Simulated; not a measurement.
System: PbS, charge 0, singlet. PbS (SMILES [S]=[Pb]).
B3LYP-D3(BJ)/def2-TZVP minimum from the program:
```xyz
2

Pb     0.0000     0.0000    -0.3764
S      0.0000     0.0000     1.9291
```

Total energies in hartree. Radicals and triplets start from unrestricted determinants; spin-orbit coupling is neglected. Cores are frozen in correlated methods (noble-gas shells, and filled d and f shells in the p block). Past Kr the def2 sets carry scalar-relativistic core potentials. Spin-orbit terms, left out, reach several kcal/mol for Br and I, and more for heavier atoms. The T1 diagnostic of PbS ([S]=[Pb], singlet) reaches 0.038 in the sets run.

| species | HF/def2-TZVPP | CCSD(T)/def2-TZVPP | HF/def2-QZVPP | CCSD(T)/def2-QZVPP | CCSDT(Q)/def2-QZVPP |
|---|---|---|---|---|---|
| 1: PbS (SMILES [S]=[Pb]) | -589.41482 | -589.69105 | -589.42745 | -589.72286 | -589.72529 |
| 2: Pb (triplet) | -191.83552 | -191.88342 | -191.83621 | -191.88661 | -191.88692 |
| 3: S (triplet) | -397.50200 | -397.64674 | -397.51300 | -397.66869 | -397.66971 |

### Question
Work out the atomisation energy (electronic, to ground-state atoms) in kcal/mol: take Hartree-Fock from def2-QZVPP, extrapolate the CCSD(T) correlation energy as X^-3 (X = 3, 4), and add CCSDT(Q) - CCSD(T) in def2-QZVPP. 1 hartree = 627.51 kcal/mol.

### Answer

Species 1: correlation (64·(-0.29541) - 27·(-0.27623))/37 = -0.30941; step -0.00243; E1 = -589.42745 + (-0.30941) + (-0.00243) = -589.73929
Species 2: correlation (64·(-0.05040) - 27·(-0.04790))/37 = -0.05222; step -0.00031; E2 = -191.83621 + (-0.05222) + (-0.00031) = -191.88874
Species 3: correlation (64·(-0.15569) - 27·(-0.14474))/37 = -0.16368; step -0.00102; E3 = -397.51300 + (-0.16368) + (-0.00102) = -397.67770
-1·E1 +1·E2 +1·E3 = 0.17285 hartree = 108.5 kcal/mol.
